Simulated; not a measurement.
The fermium ion Fm2+, 98 electrons, occupied as [Hg] 5f13 6p5 (not the ground configuration).

Calculated with a radial shooting solver on a logarithmic mesh with Libxc functionals: Dirac Kohn-Sham, PBE, spin-unpolarised, spherical densities, point nucleus; open shells are shared between the two j in proportion to 2j + 1.

Energy parts (hartree):
| part | energy |
|---|---|
| total | -34921.6620 |
| kinetic | 45295.4172 |
| electron-nucleus | -92473.3903 |
| Hartree | 12817.7486 |
| exchange-correlation | -561.4375 |

Orbitals (lengths in bohr, moments of r in powers of bohr; <r^-3> diverges for s and p1/2; r(90%) holds 90 % of the orbital's charge):
orbital     occ.  eigenvalue (hartree)  r(90%)  <r^-3>   <1/r>
1s1/2          2             -5239.740  0.0224       -   145.0
2s1/2          2             -1011.266  0.0787       -   37.36
2p1/2          2             -977.0235  0.0677       -   37.16
2p3/2          4             -761.7987  0.0828   48050   25.12
3s1/2          2             -262.0970   0.191       -   13.41
3p1/2          2             -246.6601   0.184       -   13.27
3p3/2          4             -195.9803   0.212   12370   10.07
3d3/2          4             -172.6301   0.188    2220   9.977
3d5/2          6             -162.9135   0.196    1619   9.396
4s1/2          2             -70.17253   0.399       -   5.743
4p1/2          2             -63.07468   0.400       -   5.618
4p3/2          4             -49.31760   0.454    3419   4.524
4d3/2          4             -38.37742   0.456   586.4   4.351
4d5/2          6             -35.94050   0.471   414.8   4.146
4f5/2          6             -21.52272   0.464   107.6   3.908
4f7/2          8             -20.84600   0.472   99.47   3.831
5s1/2          2             -16.42951   0.799       -   2.603
5p1/2          2             -13.51599   0.831       -   2.485
5p3/2          4              -9.96096   0.947   876.8   2.064
5d3/2          4              -5.76843    1.06   128.6   1.843
5d5/2          6              -5.24581    1.10   89.05   1.760
5f5/2    5.57143              -0.70834    1.81   11.80   1.214
5f7/2    7.42857              -0.63844    1.90   10.43   1.171
6s1/2          2              -2.70485    1.80       -   1.071
6p1/2    1.66667              -1.85254    2.04       -  0.9450
6p3/2    3.33333              -1.32099    2.46   120.1  0.7625
6d3/2          0              -0.49478    3.99   7.232  0.4852
6d5/2          0              -0.46661    4.19   4.704  0.4574
7s1/2          0              -0.57950    4.62       -  0.3884

The highest occupied level is 5f7/2 at -17.373 eV. Summed over all electrons, <r^2> = 52.73 bohr^2, which gives a Langevin (diamagnetic) susceptibility term of -41.8 x 10^-6 cm^3/mol. The density falls to 0.001 e/bohr^3 at r = 3.57 bohr.

Timing: the calculation behind this needed 0.15 s of wall time on one thread (processor not recorded).
